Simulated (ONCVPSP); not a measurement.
# Cutoff test, erbium, ONCV

| Item | Value |
| --- | --- |
| Element | Er (Z = 68) |
| Generator | ONCVPSP 4.0.1 |
| Type | optimised norm-conserving Vanderbilt (ONCV) |
| Functional | PBEsol |
| Relativity | scalar-relativistic |
| Frozen core | [Kr] |
| Valence charge | 32 |
| Reference configuration | 4d10 4f12 5s2 5p6 6s1.5 (charge +0.5) |
| Partial waves | 5s+6s: rc 1.85 bohr, ncon 4, nbas 9, qcut 5.1 1/bohr, 2 projectors; 5p: rc 1.55 bohr, ncon 5, nbas 9, qcut 5.2 1/bohr, 2 projectors, debl 0.6 Ha; 4d: rc 0.75 bohr, ncon 4, nbas 9, qcut 16.2 1/bohr, 1 projector; 4f: rc 0.95 bohr, ncon 5, nbas 10, qcut 17.6 1/bohr, 3 projectors, debl 3.5 Ha |
| Local potential | polynomial inside 0.70 bohr (lpopt 5, dvloc0 1 Ha) |
| Core correction | Teter function fitted to the true core (icmod 2), fcfact 0.35 |

In the p channel the program set the typed energies aside and used -1.087, 0.250 Ha.

For each optimised wave give the share of its norm inside rc, the residual kinetic energy above qcut (Ha) and the cutoffs (Ha) for errors of 10, 1, 0.1 and 0.01 mHa per electron.

```json
{"wave": "5s", "norm inside rc": "0.911", "residual KE": "3.0e-04", "10 mHa": "8.1", "1 mHa": "11.3", "0.1 mHa": "31.8", "0.01 mHa": "70.4"}
{"wave": "6s", "norm inside rc": "0.044", "residual KE": "1.4e-04", "10 mHa": "3.2", "1 mHa": "10.2", "0.1 mHa": "13.9", "0.01 mHa": "38.4"}
{"wave": "5p", "norm inside rc": "0.599", "residual KE": "8.7e-03", "10 mHa": "12.8", "1 mHa": "80.1", "0.1 mHa": "104.9", "0.01 mHa": "116.3"}
{"wave": "p projector 2", "norm inside rc": "0.096", "residual KE": "3.1e-03", "10 mHa": "5.9", "1 mHa": "17.6", "0.1 mHa": "59.7", "0.01 mHa": "131.0"}
{"wave": "4d", "norm inside rc": "0.795", "residual KE": "2.2e-04", "10 mHa": "102.0", "1 mHa": "119.7", "0.1 mHa": "171.5", "0.01 mHa": "521.4"}
{"wave": "4f", "norm inside rc": "0.712", "residual KE": "2.1e-04", "10 mHa": "126.2", "1 mHa": "142.5", "0.1 mHa": "265.4", "0.01 mHa": "not reached"}
{"wave": "f projector 2", "norm inside rc": "0.045", "residual KE": "8.6e-05", "10 mHa": "116.4", "1 mHa": "137.0", "0.1 mHa": "154.8", "0.01 mHa": "290.2"}
{"wave": "f projector 3", "norm inside rc": "0.042", "residual KE": "2.8e-04", "10 mHa": "124.0", "1 mHa": "145.2", "0.1 mHa": "166.8", "0.01 mHa": "294.0"}
```

The occupied waves need 142 Ha and 265 Ha for 1 and 0.1 mHa. Note: ghosts flagged at negative energy: s at -484.9 eV, p at -120.6 eV; no localised positive-energy state flagged. A true bound ghost makes a file unfit for plane-wave use. Tests left out (the all-electron energies of this program are off by 10 to 40 meV for near-neutral 4f atoms).

The ONCVPSP run behind this took 6.5 s on one thread (processor not recorded).
